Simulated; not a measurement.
Reactions of `C[O][Al]([F])[Cl]`.

Calculated with an electronic-structure code (gas phase, PBE0-D4/def2-TZVP geometries, no zero-point term in ΔE). CCSD(T)/CBS adds triple-zeta CCSD(T) − MP2 to the extrapolated MP2 energy (def2 sets, frozen cores). This one scheme is used for every species, atoms too. DFT in def2-TZVPP. Open shells (•) are unrestricted, without spin–orbit coupling. Spin–orbit coupling would lower the free atoms: a little for Al, C, Cl, F, O. For Br outer-core shells are correlated without core-valence functions, so the limit isn't a true one: a few kJ/mol of doubt a bond, and 10 to 20 or more in all where bonds break to atoms. Scalar relativity is left out up to krypton. One conformer a species, not always the lowest.

| reaction | CCSD(T)/CBS(def2) (kJ/mol) |
| --- | --- |
| `C[O][Al]([F])[Cl]` → `[CH3]`• + `[O][Al]([F])[Cl]`• | ? |
| `C[O][Al]([F])[Cl]` + H₂ → `C[O][AlH][Cl]` + H–F | 154 |
| `C[O][Al]([F])[Cl]` + HBr → `C[O][Al]([F])[Br]` + HCl | -1 |
| `C[O][Al]([F])[Cl]` + `NB(N)O` → `COB(N)N` + `[OH][Al]([F])[Cl]` | -8 |
| `C[O][Al]([F])[Cl]` + CH₃SH → `C[S][Al]([F])[Cl]` + CH₃OH | 25 |
| `C[O][Al]([F])[Cl]` → Al• + C• + Cl• + F• + 3 H• + O• | 3144 |
| `C[O][Al]([F])[Cl]` + `N=C=O` → `O=C=[N][Al]([F])[Cl]` + CH₃OH | -7 |
| `C[O][Al]([F])[Cl]` + NH₃ → `C[O][Al]([NH2])[Cl]` + H–F | ? |
| `C[O][Al]([F])[Cl]` + `O[SiH3]` → `C[O][Al]([F])[O][SiH3]` + HCl | ? |
| `C[O][Al]([F])[Cl]` + `BN[SiH2]Cl` → `BN(C)[SiH2]Cl` + `[OH][Al]([F])[Cl]` | -29 |

Q: Fill in the missing values. (Best estimate.)

A: Computed: `C[O][Al]([F])[Cl]` → `[CH3]`• + `[O][Al]([F])[Cl]`•: +432.9 kJ/mol; `C[O][Al]([F])[Cl]` + NH₃ → `C[O][Al]([NH2])[Cl]` + H–F: +85.1 kJ/mol; `C[O][Al]([F])[Cl]` + `O[SiH3]` → `C[O][Al]([F])[O][SiH3]` + HCl: +2.4 kJ/mol.

Largest T1 diagnostic: 0.018, for Al•.

Wall-clock times of runs on species here (2 to 12 atoms): PBE0-D4/def2-TZVPP single point (23 runs), 0.05 to 15 s each on 2 to 4 threads, plus one NVIDIA H100 GPU for one of the runs; PBE0-D4/def2-TZVP vibrational analysis (22 runs), 0.15 s to 3.1 min each on 2 to 4 threads. They ran on various AMD EPYC, Arm Neoverse and Intel Xeon processors (where recorded). Some hosts and some GPUs were shared with other jobs. The program was a development build.
